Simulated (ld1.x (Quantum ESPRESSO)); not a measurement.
At (Z = 85), TM: configuration errors across variants

ld1.x (Quantum ESPRESSO) 7.5 input, shortened:

```
&input
   title='At', zed=85., rel=1, dft='PBESOL', iswitch=3,
   config='[Xe] 4f14 5d10 6s2 6p5'
 /
 &inputp
   pseudotype=2, tm=.true., lloc=0,
   nlcc=.false.
 /
3
6P  2  1   5.00   0.00  2.00  2.00  0.0
5D  3  2  10.00   0.00  1.30  1.30  0.0
6S  1  0   2.00   0.00  1.40  1.40  0.0
 &test
   configts(1)='5d10 6s2 6p5'
 /
```

All-electron excitation energies from the reference (eV): (1) 5d10 6s2 6p4 10.519; (2) 5d10 6s2 6p3 29.275; (3) 5d10 6s2 6p2 56.971; (4) 5d10 6s2 6p1 94.156; (5) 5d10 6s1 6p5 24.096; (6) 5d9 6s2 6p5 46.355; (7) 5d9 6s2 6p6 34.706.

Errors AE − PS in meV (a dash: test not solved or not reliable):

| change | (1) | (2) | (3) | (4) | (5) | (6) | (7) | bound ghosts |
| --- | --- | --- | --- | --- | --- | --- | --- | --- |
| base | -3.5 | -6.1 | -5.9 | -0.4 | +5.0 | -60 | -131 | none |
| wave 5d (bound): rc 1.30 bohr becomes 5d (bound): rc 1.00 bohr | -3.5 | -6.1 | -5.8 | -0.1 | +5.2 | -57 | -128 | none |
| wave 5d (bound): rc 1.30 bohr becomes 5d (bound): rc 1.16 bohr | -3.5 | -6.0 | -5.7 | +0.1 | +5.4 | -58 | -128 | none |
| wave 5d (bound): rc 1.30 bohr becomes 5d (bound): rc 1.46 bohr | -3.6 | -6.2 | -6.2 | -1.1 | +4.5 | -63 | -134 | none |
| wave 5d (bound): rc 1.30 bohr becomes 5d (bound): rc 1.58 bohr | -3.6 | -6.2 | -6.2 | -1.2 | +4.4 | -64 | -135 | none |
| wave 5d (bound): rc 1.30 bohr becomes 5d (bound): rc 1.78 bohr | -3.5 | -6.1 | -5.9 | -0.4 | +4.8 | -57 | -127 | none |
| wave 5d (bound): rc 1.30 bohr becomes 5d (bound): rc 1.92 bohr | -3.5 | -5.9 | -5.3 | +1.1 | +5.2 | -42 | -112 | none |

**Question.** Give the same row for: wave 5d (bound): rc 1.30 bohr becomes 5d (bound): rc 0.84 bohr.

**Answer.** -3.7, -6.9, -8.6, -7.0, -1.6, -70, -137; bound ghosts: none.

Time and hardware: 8 timed runs behind this needed 4.2 to 4.7 s of wall time each (median 4.6 s), on one thread (processor not recorded).
